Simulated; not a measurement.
Kinetic energies: the exact non-interacting value of the Kohn-Sham orbitals and orbital-free approximations, as 100 (|E| - |E exact|)/|E exact|, negative where the magnitude is too small. Species: Hs+ [Rn] 5f14 6d5 7s2; Xe [Xe]; N [He] 2s2 2p3; Ar [Ar]. All-electron calculation, non-relativistic Kohn-Sham, PBE, spin-polarised, spherical densities, point nucleus. Program: a radial shooting solver on a logarithmic mesh with Libxc functionals. Every spin shell is full or empty, so the densities are truly spherical. Functionals are evaluated on that one density, not self-consistently.

| functional | Hs+ | Xe | N | Ar |
|---|---|---|---|---|
| exact (hartree) | 37552.5 | 7231.63 | 54.3823 | 526.733 |
| Thomas-Fermi | -4.18 | -5.19 | -9.18 | -7.05 |
| TF + vW/9 | -0.62 | -0.68 | -0.18 | -0.56 |
| TF + vW/5 | +2.22 | +2.92 | +7.02 | +4.64 |
| LC94 | +0.04 | +0.06 | +0.11 | +0.16 |
| revAPBEK | +0.17 | +0.27 | +0.83 | +0.62 |
| Perdew 92 | -0.62 | -0.68 | -0.16 | -0.54 |
| Thakkar | -0.85 | -0.61 | +0.20 | -0.09 |
| Pearson | -0.74 | -0.91 | -3.19 | -1.42 |
| LKT | +14.23 | +18.61 | +44.93 | +29.12 |
| PG1 | +11.06 | +14.60 | +37.99 | +23.47 |
| DePristo-Kress | -0.19 | -0.12 | -0.74 | +0.09 |

Time and hardware: 4 timed runs behind this took 0.16 to 0.52 s of wall time each, on one thread (processor not recorded).
